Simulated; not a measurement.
Consider the substitution at a C–N bond: `C[N](C)[In]([Cl])[Cl]` + `O[SiH]` → `CO[SiH]` + `C[NH][In]([Cl])[Cl]`.

Computed with an electronic-structure code on PBE0-D4/def2-TZVP structures; ΔE is electronic, products minus reactants. CCSD(T)/CBS adds triple-zeta CCSD(T) − MP2 to the extrapolated MP2 energy (def2 sets, frozen cores). This one scheme is used for every species. Functionals use def2-TZVPP. Elements past krypton have def2 core potentials. For In outer-core shells are correlated without core-valence functions, which leaves a few kJ/mol of doubt a bond. One conformer a species, not always the lowest.

```json
{"level": "r2SCAN0-D4", "ΔE (eV)": "0.22"}
{"level": "BHLYP-D4", "ΔE (eV)": "0.17"}
{"level": "CCSD/def2-SVP", "ΔE (eV)": "0.26"}
{"level": "HF/def2-QZVPP", "ΔE (eV)": "0.09"}
```

Task: What does CCSD(T)/CBS give? (An estimate is asked.)

Result: The calculation gave: +0.27 eV. The listed levels differ from it by -0.05, -0.10, -0.01, -0.18 eV.

Largest T1 diagnostic among the species: 0.016.

The D4 term adds +0.04 eV with B3LYP and +0.03 eV with PBE0; it sums over pairs of atoms, weighted by their polarisabilities, and B3LYP, whose exchange is more repulsive, gets the larger term. In def2-TZVPP, CCSD(T) changes the Hartree–Fock value by +0.17 eV (the triples alone add +0.02 eV) and MP2 changes it by +0.22 eV.

B3LYP here is the variant with VWN-RPA as its local correlation; programs differ in this.

CCSD(T)/CBS has its own doubt, a few kJ/mol and more with outer-core shells, so smaller differences from it don't rank the levels.

Wall-clock times of runs on species here (4 to 12 atoms): BHLYP-D4/def2-TZVPP single point (4 runs), 0.35 to 3.5 s each on 2 to 4 threads, plus one NVIDIA H100 GPU for one of the runs; PBE0-D4/def2-TZVP vibrational analysis (4 runs), 6 s to 2.4 min each on 2 to 4 threads, plus one NVIDIA H100 GPU for one of the runs. They ran on AMD EPYC 7R13 or Arm Neoverse V2 (where recorded). Some hosts and some GPUs were shared with other jobs. The program was a development build.
